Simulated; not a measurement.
Al8+, 5 electrons, occupied as [He] 2s2 2p1. All-electron calculation, scalar-relativistic Kohn-Sham, exchange-only LDA, spin-polarised, spherical densities, finite nucleus; open shells are filled with parallel spins first; Fermi nuclear charge, rms radius 3.061 fm. Program: a radial shooting solver on a logarithmic mesh with Libxc functionals.

Local quantities along the radius. ELF = 1/(1 + alpha^2) is the electron localisation function; alpha = (tau - tau_W)/tau_unif compares the Pauli kinetic energy density with that of the uniform gas (summed over spins). tau is taken from the large components.

```
   r/bohr * ELF (the largest magnitude, 1, reaches the edge; | marks zero)
 0.006275 |                                                      *
 0.007665 |                                                      *
 0.009287 |                                                      *
  0.01134 |                                                      *
  0.01374 |                                                      *
  0.01679 |                                                      *
  0.02034 |                                                      *
  0.02484 |                                                      *
   0.0301 |                                                      *
  0.03648 |                                                      *
  0.04455 |                                                      *
  0.05398 |                                                      *
  0.06593 |                                                      *
  0.07989 |                                                      *
  0.09758 |                                                      *
   0.1182 |                                                    *
   0.1444 |                                          *
    0.175 |                  *
   0.2137 |     *
    0.259 |     *
   0.3163 |                 *
   0.3832 |                                       *
   0.4681 |                                                 *
   0.5672 |                                                  *
   0.6927 |                                                  *
   0.8394 |                                              *
    1.025 |                                   *
    1.242 |             *
    1.517 |*
    1.838 *
```

On this mesh the ELF has minima near r = 0.24 bohr, which separate the shells, and maxima near 0.57 (0.93).

Self-consistent cycle (total energy in hartree, residual of the potential): 1: -202.359945, 7e+00; 2: -202.634101, 5e+00; 3: -202.869478, 3e-02; 4: -202.869544, 2e-02; 5: -202.869539, 6e-04; 6: -202.869540, 6e-06; 7: -202.869540, 8e-07; 8: -202.869540, 4e-07; 9: -202.869540, 2e-07; 10: -202.869540, 1e-07; 11: -202.869540, 8e-09; 12: -202.869540, 6e-11.

Timing: the run behind this took 0.06 s of wall time on one thread (processor not recorded).
